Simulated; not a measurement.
Reactions of `C[N]([GeH3])[SiH2]F`.

Gas-phase electronic energies from the program, PBE0-D4/def2-TZVP geometries. CCSD(T)/CBS is the MP2 limit (def2-TZVPP, def2-QZVPP) plus CCSD(T) − MP2 in def2-TZVPP, frozen cores. This one scheme is used for every species. def2 core potentials past Kr. For Ge, I, In outer-core shells are correlated without core-valence functions, which leaves a few kJ/mol of doubt a bond. Scalar relativity is left out up to krypton. Each species was taken in one conformer, which may not be the lowest.

| reaction | CCSD/CBS(def2) (eV) | CCSD(T)/CBS(def2) (eV) |
| --- | --- | --- |
| `C[N]([GeH3])[SiH2]F` + `O[SiH](O)F` → `O[SiH](F)[O][GeH3]` + `CN[SiH2]F` | -0.34 | -0.30 |
| `C[N]([GeH3])[SiH2]F` + `N[SiH](N)Cl` → `C[N]([SiH3])[GeH3]` + `N[Si](N)(F)Cl` | 0.00 | 0.01 |
| `C[N]([GeH3])[SiH2]F` + `O=[CH][InH2]` → `O=C[SiH2]F` + `C[N]([GeH3])[InH2]` | 0.41 | 0.39 |
| `C[N]([GeH3])[SiH2]F` + `B[SiH2][SiH2]O` → `O[SiH2][SiH2][SiH2]F` + `B[N](C)[GeH3]` | -0.89 | -0.91 |
| `C[N]([GeH3])[SiH2]F` + `F[SiH2]N([SiH3])[SiH3]` → `[SiH3][N]([SiH3])[GeH3]` + `CN([SiH2]F)[SiH2]F` | 0.02 | 0.02 |
| `C[N]([GeH3])[SiH2]F` + `[SiH3]S` → `F[SiH2]S[SiH3]` + `C[NH][GeH3]` | 0.16 | 0.15 |
| `C[N]([GeH3])[SiH2]F` + `CO[SiH2]N` → `CO[SiH2]N[SiH2]F` + `C[NH][GeH3]` | 0.07 | 0.08 |
| `C[N]([GeH3])[SiH2]F` + `C=COC` → `C=CO[SiH2]F` + `C[N](C)[GeH3]` | -0.34 | -0.31 |
| `C[N]([GeH3])[SiH2]F` + `[AlH2][Cl]` → `[Cl][AlH][GeH3]` + `CN[SiH2]F` | -0.24 | -0.23 |
| `C[N]([GeH3])[SiH2]F` + `Cl[SiH2]I` → `[GeH3][I]` + `CN([SiH2]F)[SiH2]Cl` | -0.60 | -0.58 |

Largest T1 diagnostic: 0.017, for `O=[CH][InH2]`.

Wall times of runs on species here (4 to 14 atoms): PBE0-D4/def2-TZVPP single point (29 runs), 0.5 to 20 s each on 2 to 4 threads, plus one NVIDIA H100 GPU for 5 of the runs; PBE0-D4/def2-TZVP vibrational analysis (23 runs), 2.9 s to 9.5 min each on 2 to 4 threads, plus one NVIDIA H100 GPU for 3 of the runs. They ran on various AMD EPYC, Arm Neoverse and Intel Xeon processors (where recorded). Some hosts and some GPUs were shared, so the times are rough. The program was a development build.
